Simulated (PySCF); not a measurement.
Ligand exchange on a metal centre used in film growth or etching (W NH2-CH3). Gas-phase values, no solvent. One relaxed conformer stands for each flexible species; it need not be the lowest.

The numbers are results of TPSSh-D3(BJ)/def2-TZVP // r2SCAN-D4/def2-SVP in PySCF, not measurements. 

```json
[
 {"species": "0 of 6 NH2 replaced by CH3 ([W(NH2)6])", "coordination number": "6", "LUMO (eV)": "-1.41", "charge on the central atom (Mulliken) (e)": "1.20", "HOMO–LUMO gap (eV)": "4.23"},
 {"species": "1 of 6 NH2 replaced by CH3 ([W(NH2)5(CH3)])", "coordination number": "6", "LUMO (eV)": "-1.78", "charge on the central atom (Mulliken) (e)": "1.38", "HOMO–LUMO gap (eV)": "3.81"},
 {"species": "2 of 6 NH2 replaced by CH3 ([W(NH2)4(CH3)2])", "coordination number": "6", "LUMO (eV)": "-1.88", "charge on the central atom (Mulliken) (e)": "1.32", "HOMO–LUMO gap (eV)": "3.77"},
 {"species": "3 of 6 NH2 replaced by CH3 ([W(NH2)3(CH3)3])", "coordination number": "6", "LUMO (eV)": "-2.37", "charge on the central atom (Mulliken) (e)": "1.28", "HOMO–LUMO gap (eV)": "3.70"},
 {"species": "4 of 6 NH2 replaced by CH3", "coordination number": "6", "LUMO (eV)": "-2.12", "charge on the central atom (Mulliken) (e)": "1.06", "HOMO–LUMO gap (eV)": "4.02"},
 {"species": "5 of 6 NH2 replaced by CH3 ([W(NH2)(CH3)5])", "coordination number": "6", "LUMO (eV)": "-2.72", "charge on the central atom (Mulliken) (e)": "1.00", "HOMO–LUMO gap (eV)": "3.42"},
 {"species": "6 of 6 NH2 replaced by CH3 ([W(CH3)6])", "coordination number": "6", "LUMO (eV)": "-2.49", "charge on the central atom (Mulliken) (e)": "0.83", "HOMO–LUMO gap (eV)": "3.87"}
]
```
